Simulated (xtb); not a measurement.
CHOS (SMILES [OH+]=C=S), charge +1, singlet, at a GFN2-xTB geometry.

Here is a job for xtb.
```
$ xtb mol.xyz --gfn 2 --chrg 1 --json

# file mol.xyz
4

O     -1.55944818    -0.23917576     0.38088567
C     -0.38452733    -0.02032705     0.12187927
S      1.05737168     0.10896489    -0.29674929
H     -2.13519739     0.29193014     0.96962766
```

Question: Predict the total energy from GFN2-xTB in xtb.

Answer: -9.439953 Ha

Question: Estimate the HOMO-LUMO gap that GFN2-xTB returns for this input.

Answer: 3.94 eV

Question: What partial charges in atom order does GFN2-xTB give?

Answer: O1 -0.11, C2 0.20, S3 0.47, H4 0.44
